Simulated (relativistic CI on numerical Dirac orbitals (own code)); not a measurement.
## Electric-dipole transitions in Mc⁶⁶⁺

Method of calculation: Dirac-Coulomb-Breit CI, separate exchange-only KLI orbitals for each configuration, model QED (radiative potential, 1s self-energy scaled to tabulated hydrogen-like ionisation energies up to Z = 110 and extrapolated), unscaled Slater integrals (own radial code, finite nucleus).

Configurations in the expansion (outside the closed core [Ar] 3d10): 4s2 4p6 4d10 4f3, 4s2 4p6 4d9 4f4, 4s2 4p6 4d10 4f2 5s, 4s2 4p5 4d10 4f4, 4s2 4p6 4d10 4f 5s2, 4s2 4p6 4d10 4f2 5p, 4s2 4p4 4d10 4f5, 4s2 4p6 4d9 4f3 5s, 4s 4p6 4d10 4f4, 4s2 4p6 4d10 4f 5s 5p, 4s2 4p6 4d10 4f2 5d, 4s2 4p6 4d9 4f2 5s2, 4s2 4p6 4d9 4f3 5p, 4s2 4p6 4d10 4f 5s 5d, 4s2 4p6 4d10 4f 5p2, 4s2 4p6 4d10 4f2 5f, 4s2 4p6 4d10 4f2 5g, 4s2 4p6 4d10 4f 5p 5d, 4p6 4d10 4f5, 4s2 4p5 4d10 4f3 5s, 4s2 4p6 4d10 4f2 6s, 4s2 4p5 4d10 4f2 5s2, 4s2 4p6 4d10 4f 5d2, 4s2 4p6 4d10 4f2 6p, 4s2 4p6 4d10 4f2 6d, 4s2 4p6 4d10 4f2 6g, 4s 4p6 4d10 4f2 5s2, 4s2 4p6 4d10 4f2 7s, 4p6 4d10 4f4 5s. Levels of other configurations are missing.

```
λ vac (nm)                           Lower                          Upper   A (s⁻¹)        gf  Branching (%)
    2.3621   4s2 4p6 4d10 4f3 4I°_11/2 [4]  4s2 4p6 4d9 4f4 4K_13/2 [353]  1.38e+12  1.62e+00           34.2
    2.3704    4s2 4p6 4d10 4f3 4I°_9/2 [1]  4s2 4p6 4d9 4f4 4K_11/2 [154]  1.12e+12  1.13e+00           97.3
    2.3716    4s2 4p6 4d10 4f3 2F°_5/2 [3]   4s2 4p6 4d9 4f4 2G_7/2 [239]  1.82e+12  1.23e+00           85.7
    2.3725    4s2 4p6 4d10 4f3 2G°_9/2 [5]   4s2 4p6 4d9 4f4 2H_9/2 [362]  1.76e+12  1.48e+00           41.7
    2.3726    4s2 4p6 4d10 4f3 4I°_9/2 [1]  4s2 4p6 4d9 4f4 4K_11/2 [152]  4.58e+12  4.63e+00           99.6
    2.3781    4s2 4p6 4d10 4f3 2F°_5/2 [3]   4s2 4p6 4d9 4f4 4H_7/2 [231]  1.97e+12  1.34e+00           86.3
    2.3825    4s2 4p6 4d10 4f3 2G°_9/2 [5]  4s2 4p6 4d9 4f4 2H_11/2 [356]  1.56e+12  1.59e+00           44.2
    2.3845    4s2 4p6 4d10 4f3 2G°_7/2 [8]   4s2 4p6 4d9 4f4 4G_7/2 [374]  1.92e+12  1.31e+00           49.5
    2.3911  4s2 4p6 4d10 4f3 2L°_15/2 [10]  4s2 4p6 4d9 4f4 2K_13/2 [384]  1.62e+12  1.95e+00           61.2
    2.3954    4s2 4p6 4d10 4f3 2G°_7/2 [8]   4s2 4p6 4d9 4f4 2H_9/2 [362]  2.09e+12  1.80e+00           49.5
    2.3962   4s2 4p6 4d10 4f3 2K°_13/2 [6]  4s2 4p6 4d9 4f4 2L_15/2 [358]  1.44e+12  1.99e+00           36.9
    2.4062   4s2 4p6 4d10 4f3 2K°_13/2 [6]  4s2 4p6 4d9 4f4 4K_13/2 [353]  1.94e+12  2.36e+00           48.1
    2.4106    4s2 4p6 4d10 4f3 4I°_9/2 [1]   4s2 4p6 4d9 4f4 4I_9/2 [137]  3.18e+12  2.77e+00           99.9
    2.4153    4s2 4p6 4d10 4f3 2D°_3/2 [2]   4s2 4p6 4d9 4f4 4G_5/2 [160]  2.22e+12  1.17e+00           74.1
    2.4188  4s2 4p6 4d10 4f3 2L°_15/2 [10]  4s2 4p6 4d9 4f4 2L_15/2 [358]  2.47e+12  3.46e+00           63.1
    2.4248    4s2 4p6 4d10 4f3 2G°_9/2 [5]   4s2 4p6 4d9 4f4 2G_7/2 [326]  1.87e+12  1.32e+00           85.2
    2.4328    4s2 4p6 4d10 4f3 4I°_9/2 [1]   4s2 4p6 4d9 4f4 4H_7/2 [129]  2.23e+12  1.58e+00           95.5
    2.4427  4s2 4p6 4d10 4f3 2L°_15/2 [10]  4s2 4p6 4d9 4f4 2M_17/2 [342]  2.50e+12  4.03e+00           99.9
    2.4600   4s2 4p6 4d10 4f3 2K°_13/2 [6]  4s2 4p6 4d9 4f4 2K_15/2 [316]  7.63e+11  1.11e+00           90.4
    2.4626   4s2 4p6 4d10 4f3 4I°_11/2 [4]  4s2 4p6 4d9 4f4 2I_13/2 [282]  1.19e+12  1.51e+00           87.2
```

Terms are leading LS components. Brackets give the number of a level in order of energy, since labels repeat. The list gives strong lines, with weight on those to low levels, without lines whose two gauges differ by over a factor of 2.5, among the lowest 400 of 9933 levels, so that lines to higher ones, which can be the strongest, are missing. Levels whose partners in the same complex of configurations lie outside the list can be far off, and so can their lines. Rates are taken at the computed energies, electric ones in the length gauge.

At this charge energies of transitions that change n are usually good to better than 1 %, and those within a shell (Δn = 0) to a few per cent.

LS names give the leading component of a level, which can be under half, so a name can repeat, a term be missing and a line seem to break the LS rules.

The calculation behind this took 25 s of wall time on one thread (processor not recorded).
